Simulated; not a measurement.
Values are calculated unless marked as measured or tabulated.
Removal energies from the moscovium ion Mc6+, [Rn] 5f14 6d9, by Delta-SCF beside the eigenvalue of the level emptied. Code: a radial shooting solver on a logarithmic mesh with Libxc functionals. Model: non-relativistic Kohn-Sham, PBE, spin-polarised, spherical densities, point nucleus. Open shells are filled with parallel spins first.

removed from              final configuration  Delta-SCF (eV)  -eigenvalue (eV)
6d                              [Rn] 5f14 6d8          97.210            89.533
6p                          [Hg] 5f14 6p5 6d9          147.10            138.47
6s            [Xe] 4f14 5d10 5f14 6s1 6p6 6d9          177.18            168.17
5f                              [Rn] 5f13 6d9          219.48            206.50

Run times: 5 timed runs behind this took 0.24 to 0.25 s of wall time each (median 0.25 s), on one thread (processor not recorded).
